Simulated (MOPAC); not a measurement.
MOPAC input (PM3):

```
PM3 FORCE THERMO(298,298) PRECISE LET UHF MS=0.5 GEO-OK AUX(PRECISION=9) THREADS=1
CCl

C     0.00000000 1    0.00000000 1   -1.15309416 1
Cl    0.00000000 1    0.00000000 1    0.36091784 1
```

Output:

```
 *******************************************************************************
 **                                                                           **
 **                              MOPAC v23.2.5                                **
 **                                                                           **
 *******************************************************************************
 ** MOPAC's Digital Object Identifier: https://doi.org/10.5281/zenodo.6511958 **
 **                                                                           **
 ** Please cite the open-source release paper for use of this MOPAC version:  **
 ** J. E. Moussa and J. J. P. Stewart (2026)                                  **
 ** MOPAC: An open-source semiempirical molecular orbital program             **
 ** J. Open Source Softw., 11(119), 8025, https://doi.org/10.21105/joss.08025 **
 *******************************************************************************

                              PM3 CALCULATION RESULTS

 *******************************************************************************
 *  PM3        - The PM3 Hamiltonian to be used
 *  GEO-OK     - OVERRIDE INTERATOMIC DISTANCE AND OTHER SAFETY CHECKS
 *  UHF        - UNRESTRICTED HARTREE-FOCK CALCULATION
 *  MS=        - IN MECI, MAGNETIC COMPONENT OF SPIN =  0.5
 *  LET        - OVERRIDE SOME SAFETY CHECKS
 *  PRECISE    - TIGHTER CRITERIA TO BE USED
 *  FORCE      - FORCE CALCULATION SPECIFIED
 *  AUX        - OUTPUT AUXILIARY INFORMATION
 *  THERMO     - THERMODYNAMIC QUANTITIES TO BE CALCULATED
 *******************************************************************************
PM3 FORCE THERMO(298,298) PRECISE LET UHF MS=0.5 GEO-OK AUX(PRECISION=9) THREADS=1
 CCl

   ATOM   CHEMICAL          X               Y               Z
  NUMBER   SYMBOL      (ANGSTROMS)     (ANGSTROMS)     (ANGSTROMS)

     1       C          0.00000000  *   0.00000000  *  -1.15309416  *
     2      Cl          0.00000000  *   0.00000000  *   0.36091784  *

          CARTESIAN COORDINATES

    NO.       ATOM           X           Y           Z

     1         C          0.0000      0.0000     -1.1531
     2        Cl          0.0000      0.0000      0.3609

  C: (PM3): J. J. P. STEWART, J. COMP. CHEM. 10, 209 (1989).
 Cl: (PM3): J. J. P. STEWART, J. COMP. CHEM. 10, 209 (1989).

           Empirical Formula: C Cl  =     2 atoms

      MOLECULAR POINT GROUP   :   C*v

          UHF CALCULATION, NO. OF ALPHA ELECTRONS =    6
                           NO. OF BETA  ELECTRONS =    5

          HEAT OF FORMATION =     103.632745 KCALS/MOLE

          CARTESIAN COORDINATE DERIVATIVES

   NUMBER  ATOM         X            Y            Z

     1       C      0.020244     0.000000     0.000000
     2      Cl     -0.020244     0.000000     0.000000

 DIPOLE           X         Y         Z       TOTAL
 POINT-CHG.     1.877     0.000    -0.000     1.877
 HYBRID         0.598     0.000    -0.000     0.598
 SUM            2.475     0.000    -0.000     2.475

          GRADIENT NORM =   0.02863

          MOLECULAR WEIGHT =   47.46

          ROTATIONAL CONSTANTS IN CM(-1)

          A =    0.00000000   B =    0.81972851   C =    0.81972851

           PRINCIPAL MOMENTS OF INERTIA IN UNITS OF 10**(-40)*GRAM-CM**2

          A =        0.0000   B =       34.1488   C =       34.1488

          ORIENTATION OF MOLECULE IN FORCE CALCULATION

    NO.       ATOM         X         Y         Z

     1          C      -1.1309    0.0000    0.0000
     2         Cl       0.3831    0.0000   -0.0000

    FIRST DERIVATIVES WILL BE USED IN THE CALCULATION OF SECOND DERIVATIVES

    FOR POINT-GROUP C*v  THERE ARE  84 UNIQUE SYMMETRY FUNCTIONS.

(To convert to Hartree/Bohr^2, multiply by (10^(-21) x N x a0^2)/(4.184 x 627.51) =  0.0642)

           FORCE MATRIX IN MILLIDYNES/ANGSTROM

                  C  1      Cl  2
 ------------------------------
     C    1   5.843632
    Cl    2   5.843783   5.843935

          HEAT OF FORMATION =     103.632745 KCALS/MOLE

          ZERO POINT ENERGY       1.503 KCAL/MOL

           NORMAL COORDINATE ANALYSIS (Total motion = 1 Angstrom)

   Root No.       1

                 1 Sig

                1051.4

           1    0.7469
           2   -0.0000
           3   -0.0000
           4   -0.2531
           5    0.0000
           6    0.0000

           MASS-WEIGHTED COORDINATE ANALYSIS (NORMAL COORDINATES)

   Root No.       1

                 1 Sig

                1051.4

           1    0.8643
           2   -0.0000
           3   -0.0000
           4   -0.5030
           5    0.0000
           6    0.0000

          DESCRIPTION OF VIBRATIONS

 VIBRATION          1    1Sig        ATOM PAIR     ENERGY CONTRIBUTION    RADIAL
 FREQUENCY          1051.45         C 1 -- Cl2        +100.0% (100.0%)    100.0%
 TRANSITION DIPOLE   6.8117
 TRAVEL (Ang.)       0.0845
 REDUCED MASS        8.9716
 EFFECTIVE MASS     16.7725
 FORCE CONSTANT      5.8438

      SYMMETRY NUMBER FOR POINT-GROUP C*v =  1

          SYSTEM IS A GROUND STATE

 CCl

          MOLECULE IS LINEAR

          THERE ARE  1 GENUINE VIBRATIONS IN THIS SYSTEM
          THIS THERMODYNAMICS CALCULATION IS LIMITED TO
          MOLECULES WHICH HAVE NO INTERNAL ROTATIONS

                    CALCULATED THERMODYNAMIC PROPERTIES
                                          *
   TEMP. (K)   PARTITION FUNCTION   H.O.F.    ENTHALPY  HEAT CAPACITY ENTROPY
                                   KCAL/MOL   CAL/MOLE    CAL/K/MOL  CAL/K/MOL

 298.00  VIB.     0.1006D+01                    18.8818     0.3237     0.0758
         ROT.     0.2527D+03                   592.1869     1.9872    12.9806
         INT.     0.2543D+03                   611.0687     2.3109    13.0564
         TRA.     0.3161D+27                  1480.4672     4.9680    37.4945
         TOT.                      103.633    2091.5358     7.2789    50.5508

   *: NOTE: HEATS OF FORMATION ARE RELATIVE TO THE
            ELEMENTS IN THEIR STANDARD STATE AT 298K
              (=  Standard Enthalpy of Formation).

            Hvib:  Zero-point energy is not included.
                   frequencies of less than zero cm-1 are not included.
            Hrot = (3/2)RT
            Htra = (3/2)RT + pV = (5/2)RT

            Heat capacity is Cp, not Cv

          For more information, see: HTTP://OpenMOPAC.net/Manual/thermochemistry.html

           FORCE CONSTANT IN CARTESIAN COORDINATES (Millidynes/A)

    ATOM   CHEMICAL       X               Y               Z
   NUMBER   SYMBOL  FORCE CONSTANT  FORCE CONSTANT  FORCE CONSTANT

      1       C        5.843783        0.000110        0.000110
      2      Cl        5.843783        0.000110        0.000110

 **********************
 *                    *
 * JOB ENDED NORMALLY *
 *                    *
 **********************

 == MOPAC DONE ==
```
